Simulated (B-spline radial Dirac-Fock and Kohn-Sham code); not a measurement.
# Form factor and incoherent scattering function of Md⁷⁺

System: Md⁷⁺, [Rn] 5f8.

These are calculated numbers from a radial B-spline solver; the model is configuration-average Dirac-Fock orbitals. f₀ is the Fourier transform of the spherical electron density, S the Waller-Hartree incoherent function, and s = sin θ/λ.

```tsv
s (Å⁻¹)	f₀	S
0	94.000	0.000
0.05	93.339	0.648
0.06	93.052	0.923
0.07	92.716	1.240
0.09	91.902	1.989
0.11	90.914	2.864
0.13	89.766	3.834
0.16	87.787	5.405
0.2	84.775	7.590
0.24	81.485	9.768
0.29	77.211	12.407
0.36	71.331	15.935
0.44	65.201	19.725
0.53	59.278	23.598
0.65	52.821	28.170
0.79	46.800	32.999
0.97	40.655	38.609
1.18	35.025	44.335
1.44	29.496	50.155
1.76	24.035	55.520
2.14	19.175	60.498
2.62	15.376	65.843
3.19	12.917	71.132
```

f₀ starts at the number of electrons, 94, and has fallen to half at s ≈ 0.79 Å⁻¹. The sum of ⟨r²⟩ over the electrons is 36.25 bohr².
